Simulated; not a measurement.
Reactions of BrGeHO, SMILES `[OH][Ge][Br]`.

Calculated with an electronic-structure code (gas phase, PBE0-D4/def2-TZVP geometries, no zero-point term in ΔE). CCSD(T)/CBS adds triple-zeta CCSD(T) − MP2 to the extrapolated MP2 energy (def2 sets, frozen cores). This one scheme is used for every species. DFT in def2-TZVPP. def2 core potentials past Kr. For Br, Cd, Ge, Sn outer-core shells are correlated without core-valence functions, which leaves a few kJ/mol of doubt a bond. Scalar relativity is left out up to krypton. One conformer a species, not always the lowest.

```tsv
reaction	PBE0-D4 (kJ/mol)	B2PLYP (kJ/mol)	CCSD(T)/CBS(def2) (kJ/mol)
`[OH][Ge][Br]` + `C[S][Sn][F]` → `C[S][Ge][OH]` + `[F][Sn][Br]`	-3	-3	-6
`[OH][Ge][Br]` + `CC(C)[O][Cd][OH]` → `CC(C)[O][Ge][OH]` + `[OH][Cd][Br]`	-89	-88	-96
`[OH][Ge][Br]` + HCl → `[OH][Ge][Cl]` + HBr	9	8	8
`[OH][Ge][Br]` + `CCCC` → `[OH][GeH]` + `CCC(C)Br`	203	204	194
`[OH][Ge][Br]` + H–F → `[OH][Ge][F]` + HBr	21	9	16
```

Largest T1 diagnostic: 0.016, for `C[S][Sn][F]`.

Wall-clock times of runs on species here: PBE0-D4/def2-TZVP vibrational analysis (13 runs), 1.2 s to 3.1 min each. They ran on 2 threads of AMD EPYC 7R13 (where recorded), plus one NVIDIA H100 GPU for 2 of the runs. Some shared hosts and GPUs; development build.
